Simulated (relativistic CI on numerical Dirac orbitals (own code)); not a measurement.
# Cf5+ (5f7) in a crystal field

Calculated by Dirac-Coulomb-Breit CI, orbitals from a KLI potential per configuration, QED by a radiative potential, valence Slater integrals scaled by 0.8, one configuration in a parametric crystal field (own radial code).

Field parameters in Wybourne normalisation; cubic f-shell fields have B⁴₄ = √(5/14) B⁴₀ and B⁶₄ = −√(7/2) B⁶₀. The field is a parameter set, without covalency.

S is read from ⟨S²⟩ = S(S + 1).

Powder χT (cm³ K mol⁻¹) by Van Vleck's formula, with temperature-independent terms:

```csv
Field,2 K,5 K,10 K,20 K,50 K,100 K,200 K,300 K
"C2v, B20 = -320, B22 = -990, B40 = 1630, B42 = -2510, B44 = -950, B60 = -1440, B62 = -1350, B64 = -500, B66 = 2850 cm⁻¹",5.29,5.47,5.75,6.21,6.82,7.02,7.08,7.09
"Oh, B40 = 5280, B60 = 1240 cm⁻¹",3.39,3.92,4.77,5.91,6.82,7.02,7.08,7.09
```

Q: For C2v, B20 = -320, B22 = -990, B40 = 1630, B42 = -2510, B44 = -950, B60 = -1440, B62 = -1350, B64 = -500, B66 = 2850 cm⁻¹: what effective moment follows at 300 K?

A: μ_eff = √(8χT) = 7.53 μB. The LS value g√(J(J + 1)) of the free ion's 8S°_7/2 level is 7.94 μB. The level holds only 71 % of that term, so intermediate coupling accounts for much of any difference.
